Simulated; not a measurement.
Question: These are the eigenvalues of the occupied orbitals of an atom or ion with whole-number occupations (Ry). Method: Dirac Kohn-Sham, PBEsol, spin-unpolarised, spherical densities, finite nucleus; Fermi nuclear charge, rms radius of each element as measured or else 0.836 A^(1/3) + 0.57 fm; computed with a radial shooting solver on a logarithmic mesh with Libxc functionals.

orbital  eigenvalue
1s1/2     -10982.29
2s1/2     -2136.377
2p1/2     -2071.457
2p3/2     -1594.987
3s1/2     -556.0812
3p1/2     -525.4606
3p3/2     -412.7602
3d3/2     -364.5652
3d5/2     -343.2520
4s1/2     -149.4993
4p1/2     -135.0811
4p3/2     -104.2098
4d3/2     -81.47923
4d5/2     -76.06376
4f5/2     -46.09836
4f7/2     -44.57602
5s1/2     -34.48497
5p1/2     -28.43000
5p3/2     -20.28213
5d3/2     -11.43054
5d5/2     -10.23564
6s1/2      -4.65460
6p1/2      -2.84460
6p3/2      -1.63206
5f5/2      -0.51415
5f7/2      -0.34270
7s1/2      -0.30620

Which element is it, and in what charge state? The configuration may be excited. Open shells, if any, are shared by 2j + 1.

Answer: Z = 102, nobelium, charge 0: No in [Rn] 5f14 7s2. The list shows which subshells hold electrons but not how many an open one holds; the 1s level, -5491.1 hartree, gives Z - s = 104.8 by -(Z - s)^2/2, which with screening and relativity narrows Z to a few neighbours, and the depths of the outer levels then fix element, charge and occupations together.

The calculation behind this took 0.31 s (wall time) on one thread (processor not recorded).
